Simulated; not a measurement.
Q: Ds, configuration [Rn] 5f14 6d9 7d1 (a chosen configuration; the ground configuration is not known). All-electron calculation, scalar-relativistic Kohn-Sham, LDA (Slater exchange, Perdew-Wang correlation), spin-polarised, spherical densities, finite nucleus; open shells are filled with parallel spins first (spin-orbit coupling, left out, can overturn this in heavy ions); Fermi nuclear charge, rms radius 6.05 fm (estimated from 0.836 A^(1/3) + 0.57 fm). Program: a radial shooting solver on a logarithmic mesh with Libxc functionals. Some entries of the table are withheld. Estimate them.

orbital  occ.  eigenvalue (eV)  <r^2> (bohr^2)  <1/r> (bohr^-1)
1s up       1        -182792.6       0.0001502            178.3
1s down     1        -182792.6       0.0001502            178.3
2s up       1        -36877.37        0.002188            42.13
2s down     1        -36877.34        0.002188            42.13
2p up       3        -28088.35        0.002233            30.60
2p down     3        -28088.32        0.002233            30.60
3s up       1        -9830.511         0.01420            15.09
3s down     1        -9830.496         0.01420            15.09
3p up       3        -7479.151         0.01681            11.96
3p down     3        -7479.136         0.01681            11.96
3d up       5        -5991.570         0.01432            10.80
3d down     5        -5991.547         0.01432            10.80
4s up       1        -2775.009         0.06354            6.605
4s down     1        -2774.983         0.06354            6.605
4p up       3        -2013.422         0.07964            5.421
4p down     3        -2013.396         0.07964            5.421
4d up       5        -1447.473         0.08588            4.856
4d down     5        -1447.444         0.08588            4.856
4f up       7        -913.4612         0.07807            4.502
4f down     7        -913.4337         0.07806            4.502
5s up       1        -705.3078          0.2466            3.125
5s down     1        -705.2518          0.2466            3.125
5p up       3        -452.5034          0.3294            2.570
5p down     3        -452.4498          0.3293            2.570
5d up       5        -248.3311          0.4268            2.188
5d down     5        -248.2713          0.4267            2.188
6s up       1        -124.1482           1.059            1.396
6s down     1        -123.9135           1.057            1.398
5f up       7         -61.4250          0.6622            1.729
5f down     7         -61.3095          0.6608            1.730
6p up       3         -58.7591           1.695            1.068
6p down     3         -58.3589           1.691            1.069
7s up       0              (1)           7.123           0.5028
7s down     0              (2)           7.197           0.5000
6d up       5         -11.4882             (3)           0.6919
6d down     4         -11.0033             (4)           0.6905
7p up       0          -4.3545           17.99           0.3171
7p down     0          -4.0858           17.91           0.3165
7d up       1              (5)           116.4           0.1169
7d down     0              (6)           140.2           0.1084

A: 
(1) 7s up eigenvalue (eV): -13.1939
(2) 7s down eigenvalue (eV): -12.7960
(3) 6d up <r^2> (bohr^2): 4.076
(4) 6d down <r^2> (bohr^2): 4.112
(5) 7d up eigenvalue (eV): -0.7848
(6) 7d down eigenvalue (eV): -0.5264

The run behind this took 0.4 s (wall time) on one thread (processor not recorded).
